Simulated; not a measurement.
Species: the rutherfordium ion Rf10+. Configuration: [Rn] 5f8 (the NIST ground configuration).

Method: scalar-relativistic Kohn-Sham, r2SCAN, spin-polarised, spherical densities, finite nucleus; open shells are filled with parallel spins first (spin-orbit coupling, left out, can overturn this in heavy ions); meta-GGA in the generalised Kohn-Sham scheme; Fermi nuclear charge, rms radius 5.95 fm (estimated from 0.836 A^(1/3) + 0.57 fm); computed with a radial shooting solver on a logarithmic mesh with Libxc functionals.

Energy parts (eV):
total: -1045925.80
kinetic: 1308558.47
electron-nucleus: -2702768.71
Hartree: 364208.15
exchange-correlation: -15923.71

Orbitals (lengths in bohr, moments of r in powers of bohr; <r^-3> diverges for s and p1/2; r(max) is where P^2 peaks):
| orbital | occ. | eigenvalue (eV) | <r^4> | r(max) | <r^2> | <r^-3> |
|---|---|---|---|---|---|---|
| 1s up | 1 | -157991.6 | 9.869e-08 | 0.006350 | 0.0001811 | - |
| 1s down | 1 | -157991.6 | 9.869e-08 | 0.006350 | 0.0001811 | - |
| 2s up | 1 | -31237.60 | 0.00001262 | 0.03946 | 0.002659 | - |
| 2s down | 1 | -31237.59 | 0.00001262 | 0.03946 | 0.002659 | - |
| 2p up | 3 | -24649.60 | 0.00001339 | 0.03520 | 0.002577 | 81710 |
| 2p down | 3 | -24649.56 | 0.00001339 | 0.03520 | 0.002577 | 81710 |
| 3s up | 1 | -8343.808 | 0.0004442 | 0.1129 | 0.01712 | - |
| 3s down | 1 | -8341.862 | 0.0004441 | 0.1129 | 0.01711 | - |
| 3p up | 3 | -6559.075 | 0.0005949 | 0.1190 | 0.01948 | 20860 |
| 3p down | 3 | -6556.947 | 0.0005948 | 0.1190 | 0.01948 | 20870 |
| 3d up | 5 | -5295.507 | 0.0004709 | 0.09810 | 0.01647 | 2026 |
| 3d down | 5 | -5293.857 | 0.0004707 | 0.09809 | 0.01646 | 2027 |
| 4s up | 1 | -2418.345 | 0.008446 | 0.2502 | 0.07701 | - |
| 4s down | 1 | -2417.494 | 0.008455 | 0.2502 | 0.07706 | - |
| 4p up | 3 | -1836.775 | 0.01267 | 0.2735 | 0.09354 | 5862 |
| 4p down | 3 | -1836.310 | 0.01267 | 0.2736 | 0.09356 | 5855 |
| 4d up | 5 | -1352.855 | 0.01551 | 0.2760 | 0.1010 | 531.8 |
| 4d down | 5 | -1352.194 | 0.01547 | 0.2761 | 0.1010 | 531.2 |
| 4f up | 7 | -877.9264 | 0.01505 | 0.2350 | 0.09382 | 123.6 |
| 4f down | 7 | -876.3484 | 0.01500 | 0.2352 | 0.09376 | 123.5 |
| 5s up | 1 | -714.2138 | 0.1315 | 0.5059 | 0.3081 | - |
| 5s down | 1 | -709.1835 | 0.1299 | 0.5046 | 0.3061 | - |
| 5p up | 3 | -525.3101 | 0.2214 | 0.5684 | 0.3972 | 1569 |
| 5p down | 3 | -518.6522 | 0.2197 | 0.5667 | 0.3952 | 1589 |
| 5d up | 5 | -353.0054 | 0.3803 | 0.6266 | 0.5110 | 125.8 |
| 5d down | 5 | -345.6552 | 0.3826 | 0.6248 | 0.5110 | 126.8 |
| 5f up | 7 | -189.7037 | 0.9245 | 0.7091 | 0.7607 | 21.03 |
| 5f down | 1 | -182.7464 | 0.9787 | 0.7094 | 0.7776 | 20.84 |
| 6s up | 1 | -238.4843 | 2.049 | 1.004 | 1.224 | - |
| 6s down | 1 | -234.0525 | 2.144 | 1.010 | 1.251 | - |
| 6p up | 3 | -181.8261 | 3.846 | 1.169 | 1.675 | 379.1 |
| 6p down | 3 | -179.0574 | 4.013 | 1.178 | 1.712 | 363.5 |
| 6d up | 0 | -128.3453 | 8.290 | 1.395 | 2.441 | 27.08 |
| 6d down | 0 | -126.4480 | 8.538 | 1.407 | 2.478 | 26.51 |
| 7s up | 0 | -109.5735 | 23.67 | 1.920 | 4.207 | - |
| 7s down | 0 | -107.6803 | 24.36 | 1.923 | 4.252 | - |

The highest occupied level is 6p down at -179.06 eV. Summed over all electrons, <r^2> = 30.21 bohr^2, which gives a Langevin (diamagnetic) susceptibility term of -23.9 x 10^-6 cm^3/mol. The spin density at the nucleus is -32.6 e/bohr^3 (1s 0.2, 2s -6.6, 3s -105.8, 4s 133.1, 5s -316.8, 6s 263.1). For comparison, the ionisation energy in NIST's Atomic Spectra Database is 193 eV (theoretical). In exact Kohn-Sham theory the highest level is minus the ionisation energy, but local and semilocal functionals leave it too shallow, through self-interaction and a potential that decays too fast; potentials with the right tail come closer. Spin moment in Bohr magnetons: 6.

Run time: the run behind this took 0.34 s of wall time on one thread (processor not recorded).
